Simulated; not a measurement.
Geometry (Å), basis def2-TZVPD:
```xyz
3

As    -0.14654    -0.20555     0.32176
F      1.33593    -0.37213    -0.58231
F     -0.79863     1.12581    -0.59749
```

Output of a run of the program:

```
WARN dft: RAYON_NUM_THREADS=1 ignored (pool sized by the plan → 1); use --threads N
Functional definition: PBE
integrals: 0.05 GiB planned
801 factors; their error is unknown
mean field: 0.36 GiB planned
mean field evaluation 1: about -66261.1835 eV, gradient 4.8e1 eV
mean field evaluation 2: about -66251.3032 eV, gradient 9.5e1 eV
mean field evaluation 4: about -66264.8625 eV, gradient 4.9e0 eV
mean field evaluation 8: about -66264.8812 eV, gradient 1.6e-2 eV
mean field -66264.88119214 eV, -2435.1894678614 hartree, gradient 3.3e-5 eV, S^2 0.000000; 0 other end points of the search recorded, 0 dependent functions left out
reference -66264.88122709 eV, -2435.1894691459 hartree; 26, 26 occupied and 108, 108 virtual orbitals, 801 factors
Total energy: -66264.88122709 eV, -2435.1894691459 hartree
```

Task: Write an input that produces this run.

Result: One answer among several that fit: 
Input:
```yaml
crystal:
  periodic: [false, false, false]
  atoms:
    - {symbol: As, position_ang: [-0.14653518, -0.20555075, 0.32176302]}
    - {symbol: F, position_ang: [1.33592544, -0.37212610, -0.58230773]}
    - {symbol: F, position_ang: [-0.79862979, 1.12581217, -0.59749001]}
basis:
  gaussian:
    orbitals: def2-TZVPD
hamiltonian:
  xc: {name: PBE}
total_charge: -1
```
